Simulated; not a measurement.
Np III, 91 electrons, occupied as [Rn] 5f5.

Method: scalar-relativistic Kohn-Sham, Slater X-alpha with alpha = 0.802, spin-polarised, spherical densities, finite nucleus; open shells are filled with parallel spins first (spin-orbit coupling, left out, can overturn this in heavy ions); Fermi nuclear charge, rms radius 5.7436 fm; computed with a radial shooting solver on a logarithmic mesh with Libxc functionals.

Energy parts (eV):
total: -784162.85
kinetic: 925028.35
electron-nucleus: -1985323.72
Hartree: 291143.05
exchange: -15010.52

Orbitals (lengths in bohr, moments of r in powers of bohr):
| orbital | occ. | eigenvalue (eV) | <r^2> |
|---|---|---|---|
| 1s down | 1 | -119161.1 | 0.0002540 |
| 1s up | 1 | -119161.1 | 0.0002540 |
| 2s up | 1 | -22417.58 | 0.003784 |
| 2s down | 1 | -22417.56 | 0.003784 |
| 2p up | 3 | -18585.52 | 0.003397 |
| 2p down | 3 | -18585.51 | 0.003397 |
| 3s up | 1 | -5697.817 | 0.02421 |
| 3s down | 1 | -5697.263 | 0.02421 |
| 3p up | 3 | -4635.513 | 0.02603 |
| 3p down | 3 | -4634.942 | 0.02603 |
| 3d up | 5 | -3725.109 | 0.02167 |
| 3d down | 5 | -3724.653 | 0.02167 |
| 4s up | 1 | -1472.525 | 0.1114 |
| 4s down | 1 | -1472.111 | 0.1114 |
| 4p up | 3 | -1124.824 | 0.1301 |
| 4p down | 3 | -1124.439 | 0.1301 |
| 4d up | 5 | -779.0169 | 0.1416 |
| 4d down | 5 | -778.5936 | 0.1415 |
| 4f up | 7 | -414.1110 | 0.1396 |
| 4f down | 7 | -413.5110 | 0.1394 |
| 5s up | 1 | -338.6485 | 0.4741 |
| 5s down | 1 | -336.5571 | 0.4718 |
| 5p up | 3 | -230.2287 | 0.6043 |
| 5p down | 3 | -227.5270 | 0.6003 |
| 5d up | 5 | -117.3216 | 0.8405 |
| 5d down | 5 | -113.9712 | 0.8340 |
| 6s up | 1 | -62.8285 | 2.300 |
| 6s down | 1 | -59.1408 | 2.343 |
| 6p up | 3 | -36.8961 | 3.511 |
| 6p down | 3 | -33.9262 | 3.654 |
| 5f up | 5 | -16.8697 | 2.362 |
| 5f down | 0 | -13.3526 | 2.640 |

The highest occupied level is 5f up at -16.870 eV. The spin density at the nucleus is -24.72 e/bohr^3 (1s 0.07, 2s -2.29, 3s -11.14, 4s 8.13, 5s -57.45, 6s 37.97). For comparison, the ionisation energy in NIST's Atomic Spectra Database is 19.7 eV (semi-empirical). In exact Kohn-Sham theory the highest level is minus the ionisation energy, but local and semilocal functionals leave it too shallow, through self-interaction and a potential that decays too fast; potentials with the right tail come closer. Summed over all electrons, <r^2> = 55.70 bohr^2, which gives a Langevin (diamagnetic) susceptibility term of -44.1 x 10^-6 cm^3/mol. The electron density at the nucleus is 7.451e+06 e/bohr^3 (large components only). Spin moment in Bohr magnetons: 5. The density falls to 0.001 e/bohr^3 at r = 3.70 bohr.

The run behind this took 0.36 s of wall time on one thread (processor not recorded).
